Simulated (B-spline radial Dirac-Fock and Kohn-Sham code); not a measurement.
Characteristic X-ray lines: Db

System: the free dubnium atom in the configuration [Rn] 5f14 6d2 7s2 7p1 (an excited configuration).

The run's input, task.json:

```json
{"items": [{
  "Z": 105,
  "q": 0,
  "cfg": [[1, 0, 2], [2, 0, 2], [2, 1, 6], [3, 0, 2], [3, 1, 6], [3, 2, 10], [4, 0, 2], [4, 1, 6], [4, 2, 10], [4, 3, 14], [5, 0, 2], [5, 1, 6], [5, 2, 10], [5, 3, 14], [6, 0, 2], [6, 1, 6], [6, 2, 2], [7, 0, 2], [7, 1, 1]],
  "A": 268,
  "rrms": 5.9599,
  "do": ["binding"]
}]}
```

Launch: `python xray_run.py task.json out`

Model: Dirac-Fock ΔSCF + Breit + QED. Program: a B-spline atomic structure program. A line energy is the difference of two single-hole energies; the list is a selection of electric-dipole transitions between resolved j subshells. The model has no electron correlation.

```tsv
line	energy (eV)	wavelength (Å)
K-P3	160693.4	0.077156
K-P2	160669.6	0.077167
K-O3	160379.5	0.077307
K-O2	160246.6	0.077371
K-N3	159091.3	0.077933
K-N2	158590.1	0.078179
K-M3	154530.7	0.080233
K-M2	152737.1	0.081175
K-L3	137333.7	0.090279
K-L2	129858.1	0.095477
L1-P3	31854.0	0.38923
L1-P2	31830.2	0.38952
L1-O3	31540.1	0.39310
L1-O2	31407.1	0.39476
L2-Q1	30866.2	0.40168
L2-P1	30778.7	0.40282
L2-O4	30661.8	0.40436
L2-O1	30293.0	0.40928
L1-N3	30251.9	0.40984
L1-N2	29750.6	0.41675
L2-N4	29576.6	0.41920
L2-N1	28510.8	0.43487
L1-M3	25691.3	0.48259
L2-M4	25386.0	0.48840
L1-M2	23897.7	0.51881
L3-Q1	23390.5	0.53006
L3-P1	23303.0	0.53205
L3-O5	23205.9	0.53428
L3-O4	23186.2	0.53473
L3-O1	22817.3	0.54338
```

Values without a named source are computed, but for edge energies of neutral atoms, which are taken from tables.
